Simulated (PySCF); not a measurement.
C$_{2}$H$_{6}$Sb, charge +1, singlet, geometry from GFN2-xTB (core potentials on Sb).

Input for PySCF:
```python
from pyscf import gto, scf, dft

mol = gto.Mole()
mol.atom = '''
    Sb    0.252956    0.065450    0.313855
    C     0.539798    0.019242   -1.835430
    H     0.496103   -1.020155   -2.157190
    H     1.506764    0.438301   -2.101796
    H    -0.260655    0.578732   -2.316465
    C    -1.869240   -0.363222    0.185924
    H    -2.029907   -1.171392   -0.525551
    H    -2.371777    0.534843   -0.170054
    H    -2.264616   -0.634387    1.161491
'''
mol.basis = 'def2-svpd'
mol.ecp = {'Sb': 'def2-svpd'}
mol.charge = 1
mol.spin = 0
mol.verbose = 4
mol.build()

mf = dft.RKS(mol)
mf.xc = 'b3lyp5'
mf = mf.density_fit(auxbasis='def2-universal-jkfit')
mf.kernel()
```

What does this run give for the HOMO-LUMO gap, nuclear repulsion energy, Mulliken (on the basis functions themselves) charges in atom order, number of basis functions, total energy, HOMO energy?


```yaml
HOMO-LUMO gap: 3.11 eV
nuclear_repulsion_energy: 126.1078 Eh
Mulliken (on the basis functions themselves) charges in atom order: Sb1 1.06, C2 0.17, H3 -0.05, H4 -0.15, H5 -0.01, C6 0.17, H7 -0.01, H8 -0.05, H9 -0.15
number_of_basis_functions: 120
total_energy: -319.6479 Eh
HOMO energy: -12.95 eV
```
